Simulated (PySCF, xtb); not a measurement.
W(NH)(S)(F)(OMe) (CH4FNOSW), SMILES [NH]=[W](=[S])([F])[O]C, multiplicity 1. Other conformers were not sampled.

Harmonic wavenumbers (cm⁻¹) from GFN2-xTB in xtb at its own minimum, in rising order: 36, 60, 75, 140, 173, 190, 229, 242, 391, 396, 493, 543, 652, 905, 1110, 1126, 1129, 1392, 1441, 1444, 2883, 2896, 2927, 3330.

### Question
What does PBE0-D3(BJ)/def2-SVP in PySCF give at its own minimum? (Estimate from the structure and the level; the computed values follow.)

### Answer
61, 103, 109, 175, 210, 225, 268, 306, 536, 572, 598, 634, 692, 1036, 1166, 1172, 1204, 1459, 1462, 1467, 3039, 3141, 3155, 3660. Paired by order, the mean absolute difference is 94 cm⁻¹ and the zero-point energies are 34.6 and 37.8 kcal/mol.
